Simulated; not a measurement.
Level of theory: frozen-core SC-NEVPT2@CASSCF(2e,2o)/cc-pVTZ // B3LYP-D3(BJ)/def2-TZVP.

Input:
```yaml
crystal:
  periodic: [false, false, false]
  atoms:
    - { symbol: B, position_ang: [0.358257, 1.232736, 0.132053] }
    - { symbol: C, position_ang: [1.291468, -0.035034, 0.002711] }
    - { symbol: C, position_ang: [0.472315, -1.087597, -0.11262] }
    - { symbol: C, position_ang: [-0.982731, -0.668701, -0.075586] }
    - { symbol: C, position_ang: [-1.110837, 0.656565, 0.063904] }
    - { symbol: H, position_ang: [0.688418, 2.368808, 0.253731] }
    - { symbol: H, position_ang: [2.369235, -0.112652, -0.000104] }
    - { symbol: H, position_ang: [0.764598, -2.12613, -0.220932] }
    - { symbol: H, position_ang: [-1.786913, -1.39157, -0.155997] }
    - { symbol: H, position_ang: [-2.063811, 1.163577, 0.11284] }
basis:
  gaussian: { orbitals: cc-pVTZ }
correlation:
  method: sc_nevpt2
  active_space: { window: { electrons: 2, orbitals: 2 } }
```

Output:

```
Functional definition: HF
1261 factors; integrals over basis functions are off by at most 1.6e-3 eV
mean field evaluation 1: about -4868.9528 eV, gradient 3.5e1 eV
mean field evaluation 2: about -4869.2554 eV, gradient 3.5e1 eV
mean field evaluation 4: about -4872.6233 eV, gradient 3.9e0 eV
mean field evaluation 8: about -4872.6762 eV, gradient 2.1e-1 eV
mean field -4872.67637820 eV, -179.0675540803 hartree, gradient 1.3e-6 eV, S^2 0.000000; 0 other end points of the search recorded, 0 dependent functions left out; unrestricted orbitals would lower it
reference -4872.67637820 eV, -179.0675540803 hartree; 17, 17 occupied and 203, 203 virtual orbitals, 1261 factors
state -4873.42186156 eV, -179.0949500883 hartree
state -4873.42186156 eV, -179.0949500883 hartree; corrected -4892.19633567 eV, -179.7848992862 hartree
Total energy: -4892.19633567 eV, -179.7848992862 hartree
```
